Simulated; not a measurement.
Results of a calculation; reference values are marked as such.
Rf+, configuration [Hg] 5f14 6p5.75 6d1 7s2 6f0.25 (fractional occupations, a model configuration). Code: a radial shooting solver on a logarithmic mesh with Libxc functionals. Model: Dirac Kohn-Sham, LDA (Slater exchange, VWN5 correlation), spin-unpolarised, spherical densities, finite nucleus; open shells fill j = l - 1/2 first; Fermi nuclear charge, rms radius 5.95 fm (estimated from 0.836 A^(1/3) + 0.57 fm).

Unscreened Slater integrals over Kohn-Sham orbitals (cm^-1). Large and small components are both included. Empty in this configuration: 6d5/2.

integral          value
F0(6f5/2,6f5/2)   18462
F2(6f5/2,6f5/2)  9862.7
F4(6f5/2,6f5/2)  6480.5
F0(6f5/2,6d3/2)   23688
F2(6f5/2,6d3/2)  2700.3
G1(6f5/2,6d3/2)  910.10
G3(6f5/2,6d3/2)  540.72
F0(6f5/2,7s1/2)   23607
G3(6f5/2,7s1/2)  1122.3
F0(6f5/2,5f7/2)   23782
F2(6f5/2,5f7/2)  586.67
F4(6f5/2,5f7/2)  87.949
G2(6f5/2,5f7/2)  47.728
G4(6f5/2,5f7/2)  35.974
G6(6f5/2,5f7/2)  27.750
F0(6f5/2,6d5/2)   23668
F2(6f5/2,6d5/2)  3015.8
F4(6f5/2,6d5/2)  1017.1
G1(6f5/2,6d5/2)  1154.2
G3(6f5/2,6d5/2)  681.20
G5(6f5/2,6d5/2)  471.98
F0(6d3/2,6d3/2)   87483
F2(6d3/2,6d3/2)   45613
F0(6d3/2,7s1/2)   73960
G2(6d3/2,7s1/2)   28079
F0(6d3/2,5f7/2)  110420
F2(6d3/2,5f7/2)   32811
G3(6d3/2,5f7/2)   12526
G5(6d3/2,5f7/2)  9522.1
F0(6d3/2,6d5/2)   84519
F2(6d3/2,6d5/2)   43899
G2(6d3/2,6d5/2)   43742
G4(6d3/2,6d5/2)   28774
F0(7s1/2,7s1/2)   66853
F0(7s1/2,5f7/2)   84772
G3(7s1/2,5f7/2)  4318.4
F0(7s1/2,6d5/2)   72389
G2(7s1/2,6d5/2)   30177
F0(5f7/2,5f7/2)  208990
F2(5f7/2,5f7/2)  103850
F4(5f7/2,5f7/2)   68039
F6(5f7/2,5f7/2)   50075
F0(5f7/2,6d5/2)  104110
F2(5f7/2,6d5/2)   28838
F4(5f7/2,6d5/2)   14188
G1(5f7/2,6d5/2)   12998
G3(5f7/2,6d5/2)   10223
G5(5f7/2,6d5/2)  7826.6
F0(6d5/2,6d5/2)   81872
F2(6d5/2,6d5/2)   42629
F4(6d5/2,6d5/2)   28011

Time and hardware: the run behind this needed 0.18 s of wall time on one thread (processor not recorded).
